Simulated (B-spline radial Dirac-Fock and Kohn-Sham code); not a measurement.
**Sg³⁺: photoemission with 4000 eV photons**

System: the Sg³⁺ ion, configuration [Rn] 5f14 6d3 (predicted ground configuration).

Input file task.json (cfg lists n, l and occupation; rrms is the nuclear radius in fm):

```json
{"items": [{
  "Z": 106,
  "q": 3,
  "cfg": [[1, 0, 2], [2, 0, 2], [2, 1, 6], [3, 0, 2], [3, 1, 6], [3, 2, 10], [4, 0, 2], [4, 1, 6], [4, 2, 10], [4, 3, 14], [5, 0, 2], [5, 1, 6], [5, 2, 10], [5, 3, 14], [6, 0, 2], [6, 1, 6], [6, 2, 3]],
  "A": 269,
  "rrms": 5.9666,
  "do": ["binding", "quiet", "photo", "scan"],
  "hv": [38.4, 80, 236.0, 800, 2000, 2984.4, 4000, 4520.0, 5690.0, 6130.0, 8830.0, 46800.0, 80000, 100000, 123000.0, 200000]
}]}
```

Run with: `python xray_run.py task.json out`

These are calculated numbers from a radial atomic solver; the model is independent-particle photoionisation in a Dirac-Hartree-Slater potential with a Latter tail, all multipoles, thresholds from Dirac-Fock ΔSCF. The asymmetry parameter β is from the dipole term alone. Kinetic energies are from the vacuum level. Open shells are spread statistically over j, without multiplet splitting.

| subshell | electrons | binding (eV) | kinetic (eV) | σ (kb) | β |
| --- | --- | --- | --- | --- | --- |
| 4s | 2 | 2481.1 | 1518.9 | 7.89 | 1.20 |
| 4p1/2 | 2 | 2255.5 | 1744.5 | 8.13 | 1.26 |
| 4p3/2 | 4 | 1724.7 | 2275.3 | 33.0 | 1.26 |
| 4d3/2 | 4 | 1375.2 | 2624.8 | 42.7 | 1.11 |
| 4d5/2 | 6 | 1284.6 | 2715.4 | 59.4 | 1.32 |
| 4f5/2 | 6 | 823.6 | 3176.4 | 36.2 | 1.09 |
| 4f7/2 | 8 | 798.3 | 3201.7 | 44.4 | 1.07 |
| 5s | 2 | 637.9 | 3362.1 | 2.76 | 1.35 |
| 5p1/2 | 2 | 540.0 | 3460.0 | 2.89 | 1.57 |
| 5p3/2 | 4 | 397.9 | 3602.1 | 9.32 | 1.45 |
| 5d3/2 | 4 | 253.9 | 3746.1 | 9.65 | 1.30 |
| 5d5/2 | 6 | 232.9 | 3767.1 | 13.1 | 1.43 |
| 5f5/2 | 6 | 66.38 | 3933.6 | 5.20 | 1.14 |
| 5f7/2 | 8 | 62.77 | 3937.2 | 6.27 | 1.11 |
| 6s | 2 | 130.1 | 3869.9 | 0.644 | 1.38 |
| 6p1/2 | 2 | 96.11 | 3903.9 | 0.587 | 1.62 |
| 6p3/2 | 4 | 69.46 | 3930.5 | 1.60 | 1.48 |
| 6d3/2 | 1.2 | 34.10 | 3965.9 | 0.300 | 1.33 |
| 6d5/2 | 1.8 | 32.63 | 3967.4 | 0.394 | 1.47 |

Branching ratios of the spin-orbit partners (statistical value in brackets): 4p 4.06 (2.00), 4d 1.39 (1.50), 4f 1.23 (1.33), 5p 3.23 (2.00), 5d 1.36 (1.50), 5f 1.21 (1.33), 6p 2.72 (2.00), 6d 1.31 (1.50).
